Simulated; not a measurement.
Cost and result up the ladder for C₁₂H₂₄O₁₈Sn₆ (started as a model of: [RSn(O)(O2CR')]6, R = Me, R' = H) (60 atoms). Charge 0, multiplicity 1. Geometry: r2SCAN-D4/def2-SVP.

```xyz
60

Sn    1.564    0.527    1.899
O     1.914   -0.867    0.360
Sn    1.678   -0.726   -1.730
O     0.155    0.704   -2.004
Sn   -0.462    2.336   -0.821
O     0.056    1.794    1.148
O    -0.155   -0.704    2.005
Sn    0.462   -2.336    0.821
O    -0.055   -1.794   -1.148
Sn   -1.564   -0.527   -1.899
O    -1.914    0.867   -0.360
Sn   -1.677    0.726    1.731
C     3.275    1.785    1.720
O     2.562   -0.919    3.217
O     1.712   -2.904    2.535
C     2.423   -2.168    3.265
O     1.016    1.308    3.876
O    -1.247    1.343    3.795
C    -0.131    1.506    4.351
C     3.419    0.382   -2.260
O     2.726   -2.653   -1.822
O     1.803   -3.809   -0.106
C     2.572   -3.665   -1.091
O     1.247   -1.343   -3.794
O    -1.016   -1.308   -3.876
C     0.131   -1.505   -4.351
C     1.037    3.777   -1.284
O    -1.712    2.904   -2.534
O    -2.562    0.919   -3.217
C    -2.422    2.168   -3.265
O    -1.803    3.809    0.107
O    -2.725    2.653    1.823
C    -2.571    3.665    1.092
C    -1.039   -3.775    1.284
C    -3.274   -1.785   -1.721
C    -3.418   -0.384    2.261
H     3.559    1.862    0.661
H     3.028    2.776    2.125
H     4.095    1.332    2.294
H     3.005   -2.690    4.057
H    -0.163    1.874    5.400
H     3.710    0.087   -3.277
H     3.189    1.457   -2.236
H     4.220    0.142   -1.548
H     3.195   -4.548   -1.351
H     0.164   -1.874   -5.400
H     1.345    3.645   -2.330
H     0.600    4.774   -1.138
H     1.894    3.644   -0.608
H    -3.005    2.689   -4.057
H    -3.195    4.548    1.352
H    -1.338   -3.651    2.333
H    -1.900   -3.634    0.616
H    -0.606   -4.773    1.127
H    -3.569   -1.850   -0.664
H    -4.089   -1.341   -2.309
H    -3.022   -2.781   -2.111
H    -3.703   -0.096    3.282
H    -4.222   -0.135    1.556
H    -3.191   -1.459    2.225
```

The program on 4 threads of AMD EPYC 7R13 on a shared host and a share (37 GiB) of an NVIDIA H100 80GB HBM3. Times are rough, and most runs start from the orbitals of an earlier one. PBE0-D4/def2-SVP serves as the yardstick here, not as an exact answer. Differences are given only for rows in sets of like size (and for xTB, whose basis is part of the method), since another set adds its own error. Binding counts from free atoms at the same level (Sn triplet, O triplet, C triplet, H doublet; other spins of the atoms weren't run), without zero-point energy or a counterpoise term.

In the def2 sets Sn takes a core potential, while STO-3G treats all electrons; there is no spin–orbit coupling. Correlated methods freeze 54 core orbitals; core or outer-core shells of Sn are correlated, in sets that lack core-valence functions. The rows differ in basis, and correlated rows in double-zeta sets carry the largest basis error. Single mean-field runs in def2-SVP, def2-mTZVP are fitted with def2-universal-jkfit.

Correlated methods converge slowly with the basis, most of all in double-zeta sets.

```tsv
level	functions	wall time	binding energy per atom (eV)	difference from PBE0-D4/def2-SVP (eV)
PBE-D4/def2-SVP	696	7 s	4.54	0.16
LDA (SPW92)/def2-SVP (with forces)	696	7 s	5.18	0.80
r2SCAN-D4/def2-SVP	696	7.5 s	4.41	0.03
HF/STO-3G	336	8.5 s	3.40	–
PBE0-D4/def2-SVP (with forces)	696	11 s	4.38	0.00
r2SCAN-D4/def2-mTZVP	948	11 s	4.33	–
MP2/def2-SVP	696	15 s	4.26	-0.12
```
